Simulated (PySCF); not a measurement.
PySCF job for Ga(Br)2(NH2) (Br2GaH2N), SMILES [Br][Ga]([NH2])[Br], B3LYP/def2-TZVP. Coordinates come from a r2SCAN-D4/def2-SVP optimisation. The structure was generated by enumeration; whether it is a known compound was not checked. One conformer was computed; it need not be the lowest.

```python
import numpy as np
from pyscf import gto, scf, dft, lo
from pyscf.data import radii
from pyscf.prop.polarizability import rks as pol

mol = gto.M(
    atom='''
    Ga   -0.00000000   -0.00000000   -0.56613010
    Br    0.00000000    1.97017950    0.56968736
    Br    0.00000000   -1.97017950    0.56968737
    N     0.00000000   -0.00000001   -2.35710420
    H     0.00000000   -0.84696693   -2.91417661
    H    -0.00000001    0.84696692   -2.91417661
    ''',
    basis='def2-TZVP',
    charge=0,
    spin=0,
    symmetry=True,
    max_memory=1600,
    verbose=4,
)
mf = dft.RKS(mol, xc='b3lyp').density_fit(auxbasis='def2-universal-jkfit')
mf.grids.level = 3
mf.conv_tol = 1e-10
mf.max_cycle = 100
mf.kernel()
mf.analyze()

# [left out here: the lines that compute and print the populations, bond orders and multipoles]
```

It prints:

```
[...]
MO #102 (A1 #42), energy= 0.969547943469447 occ= 0
MO #103 (B2 #31), energy= 0.973264978609581 occ= 0
MO #104 (B1 #19), energy= 1.01492627644628 occ= 0
MO #105 (B2 #32), energy= 1.07004089050251 occ= 0
MO #106 (A2 #13), energy= 1.08029814439218 occ= 0
MO #107 (A1 #43), energy= 1.17978069972489 occ= 0
MO #108 (A1 #44), energy= 1.26547909901386 occ= 0
MO #109 (B1 #20), energy= 1.34233508823669 occ= 0
MO #110 (A2 #14), energy= 1.34247589837337 occ= 0
MO #111 (A1 #45), energy= 1.35384739458878 occ= 0
MO #112 (B2 #33), energy= 1.35763298586726 occ= 0
MO #113 (B2 #34), energy= 1.36593419542312 occ= 0
MO #114 (B1 #21), energy= 1.40104734691988 occ= 0
MO #115 (A2 #15), energy= 1.41504127434042 occ= 0
MO #116 (A1 #46), energy= 1.43649037325355 occ= 0
MO #117 (B1 #22), energy= 1.44752223949108 occ= 0
MO #118 (B2 #35), energy= 1.48293646077621 occ= 0
MO #119 (A1 #47), energy= 1.49173674308722 occ= 0
MO #120 (A2 #16), energy= 1.52044421783204 occ= 0
MO #121 (B2 #36), energy= 1.5222375226231 occ= 0
MO #122 (B2 #37), energy= 1.52850399325114 occ= 0
MO #123 (B1 #23), energy= 1.52939383931624 occ= 0
MO #124 (A1 #48), energy= 1.53123979401687 occ= 0
MO #125 (A2 #17), energy= 1.54524594006515 occ= 0
MO #126 (A1 #49), energy= 1.58666260826296 occ= 0
MO #127 (B2 #38), energy= 1.59990482579886 occ= 0
MO #128 (A2 #18), energy= 1.60006025248516 occ= 0
MO #129 (A1 #50), energy= 1.6039424179114 occ= 0
MO #130 (B1 #24), energy= 1.60467812391267 occ= 0
MO #131 (B1 #25), energy= 1.64055878828323 occ= 0
MO #132 (A1 #51), energy= 1.64632865298377 occ= 0
MO #133 (B2 #39), energy= 1.65091324471508 occ= 0
MO #134 (B2 #40), energy= 1.68634993229538 occ= 0
MO #135 (B2 #41), energy= 1.71826860510688 occ= 0
MO #136 (A1 #52), energy= 1.7289689210954 occ= 0
MO #137 (B1 #26), energy= 1.79954449571316 occ= 0
MO #138 (A1 #53), energy= 1.81633111041826 occ= 0
MO #139 (A2 #19), energy= 1.83584994994479 occ= 0
MO #140 (A1 #54), energy= 1.88584244326417 occ= 0
MO #141 (B1 #27), energy= 1.90610392128072 occ= 0
MO #142 (A1 #55), energy= 1.92288066803468 occ= 0
MO #143 (B2 #42), energy= 1.94983967637834 occ= 0
MO #144 (A2 #20), energy= 2.04867125401456 occ= 0
MO #145 (B2 #43), energy= 2.10595090791243 occ= 0
MO #146 (B1 #28), energy= 2.16095592344456 occ= 0
MO #147 (A1 #56), energy= 2.27640285248047 occ= 0
MO #148 (A2 #21), energy= 2.33313165332551 occ= 0
MO #149 (B1 #29), energy= 2.34739467895195 occ= 0
MO #150 (A1 #57), energy= 2.35419633204106 occ= 0
MO #151 (A1 #58), energy= 2.38371396622113 occ= 0
MO #152 (B2 #44), energy= 2.40137992670082 occ= 0
MO #153 (A1 #59), energy= 2.52120031169722 occ= 0
MO #154 (B2 #45), energy= 2.55109183027681 occ= 0
MO #155 (B2 #46), energy= 2.6358848666728 occ= 0
MO #156 (A1 #60), energy= 2.81812243364296 occ= 0
MO #157 (A1 #61), energy= 3.15978098325299 occ= 0
MO #158 (B1 #30), energy= 3.20789936388568 occ= 0
MO #159 (B2 #47), energy= 3.28090938306539 occ= 0
MO #160 (B2 #48), energy= 3.83497597468475 occ= 0
MO #161 (A1 #62), energy= 3.86570292479642 occ= 0
MO #162 (B1 #31), energy= 3.97615482970141 occ= 0
MO #163 (A2 #22), energy= 3.98289158402544 occ= 0
MO #164 (B1 #32), energy= 3.99026068809312 occ= 0
MO #165 (A1 #63), energy= 4.00379317240313 occ= 0
MO #166 (B2 #49), energy= 4.00670377683226 occ= 0
MO #167 (A2 #23), energy= 4.06923696029412 occ= 0
MO #168 (B1 #33), energy= 4.072233594262 occ= 0
MO #169 (B2 #50), energy= 4.15408240053851 occ= 0
MO #170 (A1 #64), energy= 4.15837186774832 occ= 0
MO #171 (A1 #65), energy= 4.19871884954097 occ= 0
MO #172 (A2 #24), energy= 4.24980603087628 occ= 0
MO #173 (B1 #34), energy= 4.25197386219527 occ= 0
MO #174 (A1 #66), energy= 4.36101798715973 occ= 0
MO #175 (B2 #51), energy= 4.4454281674322 occ= 0
MO #176 (B2 #52), energy= 4.47479343217681 occ= 0
MO #177 (A2 #25), energy= 4.59650621771435 occ= 0
MO #178 (A1 #67), energy= 4.75180024705598 occ= 0
MO #179 (B1 #35), energy= 4.778052995508 occ= 0
MO #180 (A1 #68), energy= 4.9736953435556 occ= 0
MO #181 (B2 #53), energy= 5.04606150384577 occ= 0
MO #182 (B2 #54), energy= 5.24337556516037 occ= 0
MO #183 (A1 #69), energy= 5.47525583782191 occ= 0
MO #184 (A1 #70), energy= 5.67778205895216 occ= 0
MO #185 (B2 #55), energy= 7.39173519519635 occ= 0
MO #186 (A1 #71), energy= 7.4892366268923 occ= 0
MO #187 (A1 #72), energy= 31.7348717804043 occ= 0
 ** Mulliken pop on meta-lowdin orthogonal AOs  **
 ** Mulliken pop  **
pop of  0 Ga 1s           1.99997
pop of  0 Ga 2s           1.99961
pop of  0 Ga 3s           1.99638
pop of  0 Ga 4s           0.88428
pop of  0 Ga 5s           0.01142
pop of  0 Ga 6s           0.00102
pop of  0 Ga 2px          1.99996
pop of  0 Ga 2py          1.99996
pop of  0 Ga 2pz          1.99996
pop of  0 Ga 3px          1.99986
pop of  0 Ga 3py          1.99982
pop of  0 Ga 3pz          1.99984
pop of  0 Ga 4px          0.42300
pop of  0 Ga 4py          0.46527
pop of  0 Ga 4pz          0.51692
pop of  0 Ga 5px          0.00210
pop of  0 Ga 5py          0.01657
pop of  0 Ga 5pz          0.01177
pop of  0 Ga 6px          0.00015
pop of  0 Ga 6py          0.00042
pop of  0 Ga 6pz          0.00029
pop of  0 Ga 3dxy         1.99915
pop of  0 Ga 3dyz         1.99835
pop of  0 Ga 3dz^2        1.99674
pop of  0 Ga 3dxz         1.99923
pop of  0 Ga 3dx2-y2      1.99832
pop of  0 Ga 4dxy         0.00270
pop of  0 Ga 4dyz         0.00261
pop of  0 Ga 4dz^2        0.00263
pop of  0 Ga 4dxz         0.00545
pop of  0 Ga 4dx2-y2      0.00183
pop of  0 Ga 5dxy         0.00221
pop of  0 Ga 5dyz         0.00070
pop of  0 Ga 5dz^2        0.00101
pop of  0 Ga 5dxz         0.00453
pop of  0 Ga 5dx2-y2      0.00101
pop of  0 Ga 6dxy         0.00015
pop of  0 Ga 6dyz         0.00102
pop of  0 Ga 6dz^2        0.00039
pop of  0 Ga 6dxz         0.00055
pop of  0 Ga 6dx2-y2      0.00040
pop of  0 Ga 4f-3         0.00084
pop of  0 Ga 4f-2         0.00042
pop of  0 Ga 4f-1         0.00088
pop of  0 Ga 4f+0         0.00113
pop of  0 Ga 4f+1         0.00075
pop of  0 Ga 4f+2         0.00151
pop of  0 Ga 4f+3         0.00091
pop of  1 Br 1s           1.99997
pop of  1 Br 2s           1.99928
pop of  1 Br 3s           1.99885
pop of  1 Br 4s           1.89117
pop of  1 Br 5s           0.00151
pop of  1 Br 6s           0.00178
pop of  1 Br 2px          1.99998
pop of  1 Br 2py          1.99998
pop of  1 Br 2pz          1.99998
pop of  1 Br 3px          1.99977
pop of  1 Br 3py          1.99971
pop of  1 Br 3pz          1.99975
pop of  1 Br 4px          1.89445
pop of  1 Br 4py          1.60535
pop of  1 Br 4pz          1.83057
pop of  1 Br 5px          0.00117
pop of  1 Br 5py          0.00156
pop of  1 Br 5pz          0.00138
pop of  1 Br 6px          0.00018
pop of  1 Br 6py          0.00029
pop of  1 Br 6pz          0.00024
pop of  1 Br 3dxy         1.99992
pop of  1 Br 3dyz         1.99992
pop of  1 Br 3dz^2        1.99993
pop of  1 Br 3dxz         1.99993
pop of  1 Br 3dx2-y2      1.99992
pop of  1 Br 4dxy         0.00189
pop of  1 Br 4dyz         0.00495
pop of  1 Br 4dz^2        0.00138
pop of  1 Br 4dxz         0.00078
pop of  1 Br 4dx2-y2      0.00345
pop of  1 Br 5dxy         0.00019
pop of  1 Br 5dyz         0.00036
pop of  1 Br 5dz^2        0.00011
pop of  1 Br 5dxz         0.00007
pop of  1 Br 5dx2-y2      0.00022
pop of  1 Br 6dxy         0.00001
pop of  1 Br 6dyz         0.00001
pop of  1 Br 6dz^2        0.00000
pop of  1 Br 6dxz         0.00000
pop of  1 Br 6dx2-y2      0.00001
pop of  1 Br 4f-3         0.00023
pop of  1 Br 4f-2         0.00016
pop of  1 Br 4f-1         0.00025
pop of  1 Br 4f+0         0.00019
pop of  1 Br 4f+1         0.00000
pop of  1 Br 4f+2         0.00044
pop of  1 Br 4f+3         0.00016
pop of  2 Br 1s           1.99997
pop of  2 Br 2s           1.99928
pop of  2 Br 3s           1.99885
pop of  2 Br 4s           1.89117
pop of  2 Br 5s           0.00151
pop of  2 Br 6s           0.00178
pop of  2 Br 2px          1.99998
pop of  2 Br 2py          1.99998
pop of  2 Br 2pz          1.99998
pop of  2 Br 3px          1.99977
pop of  2 Br 3py          1.99971
pop of  2 Br 3pz          1.99975
pop of  2 Br 4px          1.89445
pop of  2 Br 4py          1.60535
pop of  2 Br 4pz          1.83057
pop of  2 Br 5px          0.00117
pop of  2 Br 5py          0.00156
pop of  2 Br 5pz          0.00138
pop of  2 Br 6px          0.00018
pop of  2 Br 6py          0.00029
pop of  2 Br 6pz          0.00024
pop of  2 Br 3dxy         1.99992
pop of  2 Br 3dyz         1.99992
pop of  2 Br 3dz^2        1.99993
pop of  2 Br 3dxz         1.99993
pop of  2 Br 3dx2-y2      1.99992
pop of  2 Br 4dxy         0.00189
pop of  2 Br 4dyz         0.00495
pop of  2 Br 4dz^2        0.00138
pop of  2 Br 4dxz         0.00078
pop of  2 Br 4dx2-y2      0.00345
pop of  2 Br 5dxy         0.00019
pop of  2 Br 5dyz         0.00036
pop of  2 Br 5dz^2        0.00011
pop of  2 Br 5dxz         0.00007
pop of  2 Br 5dx2-y2      0.00022
pop of  2 Br 6dxy         0.00001
pop of  2 Br 6dyz         0.00001
pop of  2 Br 6dz^2        0.00000
pop of  2 Br 6dxz         0.00000
pop of  2 Br 6dx2-y2      0.00001
pop of  2 Br 4f-3         0.00023
pop of  2 Br 4f-2         0.00016
pop of  2 Br 4f-1         0.00025
pop of  2 Br 4f+0         0.00019
pop of  2 Br 4f+1         0.00000
pop of  2 Br 4f+2         0.00044
pop of  2 Br 4f+3         0.00016
pop of  3 N 1s            1.99992
pop of  3 N 2s            1.31969
pop of  3 N 3s            0.00141
pop of  3 N 4s            0.00145
pop of  3 N 5s            0.00010
pop of  3 N 2px           1.73615
pop of  3 N 2py           1.23364
pop of  3 N 2pz           1.32830
pop of  3 N 3px           0.02124
pop of  3 N 3py           0.00120
pop of  3 N 3pz           0.00144
pop of  3 N 4px           0.00070
pop of  3 N 4py           0.00047
pop of  3 N 4pz           0.00044
pop of  3 N 3dxy          0.00002
pop of  3 N 3dyz          0.00124
pop of  3 N 3dz^2         0.00105
pop of  3 N 3dxz          0.00010
pop of  3 N 3dx2-y2       0.00215
pop of  3 N 4dxy          0.00001
pop of  3 N 4dyz          0.00011
pop of  3 N 4dz^2         0.00020
pop of  3 N 4dxz          0.00002
pop of  3 N 4dx2-y2       0.00011
pop of  3 N 4f-3          0.00034
pop of  3 N 4f-2          0.00000
pop of  3 N 4f-1          0.00007
pop of  3 N 4f+0          0.00048
pop of  3 N 4f+1          0.00013
pop of  3 N 4f+2          0.00068
pop of  3 N 4f+3          0.00017
pop of  4 H 1s            0.74359
pop of  4 H 2s            0.00516
pop of  4 H 3s            0.00405
pop of  4 H 2px           0.00149
pop of  4 H 2py           0.00047
pop of  4 H 2pz           0.00030
pop of  5 H 1s            0.74359
pop of  5 H 2s            0.00516
pop of  5 H 3s            0.00405
pop of  5 H 2px           0.00149
pop of  5 H 2py           0.00047
pop of  5 H 2pz           0.00030
 [note: PySCF takes these on meta-Lowdin orbitals]
 ** Mulliken atomic charges  **
charge of    0Ga =      0.64600
charge of    1Br =     -0.24143
charge of    2Br =     -0.24143
charge of    3N =     -0.65302
charge of    4H =      0.24494
charge of    5H =      0.24494
Dipole moment(X, Y, Z, Debye): -0.00000,  0.00000, -2.43537
Mulliken charges [ 0.567  -0.2418 -0.2418 -0.5635  0.2401  0.2401] spin [0. 0. 0. 0. 0. 0.]
lowdin charges [-0.4327  0.1953  0.1953 -0.2855  0.1638  0.1638] spin [0. 0. 0. 0. 0. 0.]
meta_lowdin charges [ 0.646  -0.2414 -0.2414 -0.653   0.2449  0.2449] spin [0. 0. 0. 0. 0. 0.]
IAO charges [ 0.7104 -0.2334 -0.2334 -0.8006  0.2785  0.2785] spin [0. 0. 0. 0. 0. 0.]
bond order Ga1-Br2: Mayer 1.091, Wiberg (Lowdin) 1.835
bond order Ga1-Br3: Mayer 1.091, Wiberg (Lowdin) 1.835
bond order Ga1-N4: Mayer 1.233, Wiberg (Lowdin) 1.558
bond order N4-H5: Mayer 0.915, Wiberg (Lowdin) 0.956
bond order N4-H6: Mayer 0.915, Wiberg (Lowdin) 0.956
dipole / D [-0.      0.     -2.4354] traceless quadrupole (Buckingham) / D A [[-1.5439 -0.      0.    ]
 [-0.     -4.9985 -0.    ]
 [ 0.     -0.      6.5424]]
ESP charges [ 0.5739 -0.1963 -0.1963 -0.9054  0.3621  0.3621]
Isotropic polarizability 73.6984265464
Polarizability anisotropy 34.9444148878
```

The run converged.
